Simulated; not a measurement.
Task: These are the eigenvalues of the occupied orbitals of an atom or ion with whole-number occupations (eV). All-electron calculation, Dirac Kohn-Sham, PBE, spin-unpolarised, spherical densities, finite nucleus; Fermi nuclear charge, rms radius of each element as measured or else 0.836 A^(1/3) + 0.57 fm. Program: a radial shooting solver on a logarithmic mesh with Libxc functionals.

orbital  eigenvalue
1s1/2     -121920.0
2s1/2     -22999.02
2p1/2     -22222.25
2p3/2     -17961.49
3s1/2     -5883.277
3p1/2     -5523.538
3p3/2     -4536.292
3d3/2     -3960.811
3d5/2     -3762.857
4s1/2     -1554.452
4p1/2     -1390.048
4p3/2     -1129.832
4d3/2     -866.6683
4d5/2     -819.1143
4f5/2     -472.9503
4f7/2     -460.3227
5s1/2     -386.0416
5p1/2     -320.9029
5p3/2     -257.5238
5d3/2     -161.4232
5d5/2     -151.9022
6s1/2      -95.0354
6p1/2      -74.9370
6p3/2      -63.0210
5f5/2      -49.7040
5f7/2      -48.4206
6f5/2      -18.0278
6f7/2      -17.8979

Which element is it, and in what charge state? The configuration may be excited. Open shells, if any, are shared by 2j + 1.

Result: Z = 94, plutonium, charge +4: Pu4+ in [Hg] 5f4 6p5 6f1. The list shows which subshells hold electrons but not how many an open one holds; the 1s level, -4480.5 hartree, gives Z - s = 94.7 by -(Z - s)^2/2, which with screening and relativity narrows Z to a few neighbours, and the depths of the outer levels then fix element, charge and occupations together.

The calculation behind this took 0.16 s on one thread (processor not recorded).
